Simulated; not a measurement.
Consider the redistribution: `[F][SnH2][GeH3]` + `NC[SiH2]F` → `NC[SiH2][GeH3]` + `[F][SnH2][F]`.

Gas-phase electronic energies from the program, PBE0-D4/def2-TZVP geometries. CCSD(T)/CBS adds triple-zeta CCSD(T) − MP2 to the extrapolated MP2 energy (def2 sets, frozen cores). Functionals use def2-TZVPP. B3LYP here is the variant with VWN-RPA as its local correlation; programs differ in this. def2 core potentials past Kr. For Ge, Sn outer-core shells are correlated without core-valence functions, which leaves a few kJ/mol of doubt a bond. Scalar relativity is left out up to krypton. One conformer a species, not always the lowest.

```csv
level,ΔE (kJ/mol),difference from CCSD(T)/CBS
PBE-D4,91.6,-13.9
r2SCAN-D4,100.3,-5.2
PBE0-D4,99.9,-5.6
B3LYP-D4,105.0,-0.5
ωB97X-V,100.8,-4.7
ωB97M-V,107.3,1.8
B2PLYP,109.0,3.5
PBE,94.6,-10.9
r2SCAN,101.2,-4.3
PBE0,102.6,-2.9
B3LYP,109.6,4.1
HF/def2-TZVPP,121.2,15.7
MP2/def2-TZVPP,110.7,5.2
SCS-MP2/def2-TZVPP,109.9,4.4
CCSD/def2-TZVPP,109.3,3.8
CCSD(T)/def2-TZVPP,105.3,-0.2
HF/def2-QZVPP,120.4,14.9
MP2/def2-QZVPP,110.5,5.0
SCS-MP2/def2-QZVPP,109.7,4.2
HF/CBS(def2),120.3,14.8
MP2/CBS(def2),110.9,5.4
CCSD/CBS(def2),109.5,4.0
CCSD(T)/CBS,105.5,0
```

Largest T1 diagnostic among the species: 0.014.

The D4 term adds −4.6 kJ/mol with B3LYP and −2.7 kJ/mol with PBE0; it sums over pairs of atoms, weighted by their polarisabilities, and B3LYP, whose exchange is more repulsive, gets the larger term. In def2-TZVPP, CCSD(T) changes the Hartree–Fock value by −15.9 kJ/mol (the triples alone add −4.0 kJ/mol) and MP2 changes it by −10.6 kJ/mol. From PBE to PBE0 (25 % exact exchange), in def2-TZVPP and without D4, ΔE moves by +8.0 kJ/mol.

CCSD(T)/CBS has its own doubt, a few kJ/mol and more with outer-core shells, so smaller differences from it don't rank the levels.

Wall-clock times of runs on species here (5 to 13 atoms): PBE-D4/def2-TZVPP single point (4 runs), 0.85 to 3.2 s each; B97M-V/def2-TZVPP single point (3 runs), 2.3 to 12 s each; r2SCAN-D4/def2-TZVPP single point (4 runs), 1.6 to 6.5 s each; wB97M-V/def2-TZVPP single point (4 runs), 3.4 to 15 s each; PBE0-D4/def2-TZVP relaxation (4 runs), 7.5 to 48 s each; CCSD(T)/def2-TZVPP single point (4 runs), 5.5 s to 4.7 min each. They ran on 2 to 4 threads of Arm Neoverse V1 or Intel Xeon 6975P-C (where recorded). Some hosts were shared, so the times are rough. The program was a development build.
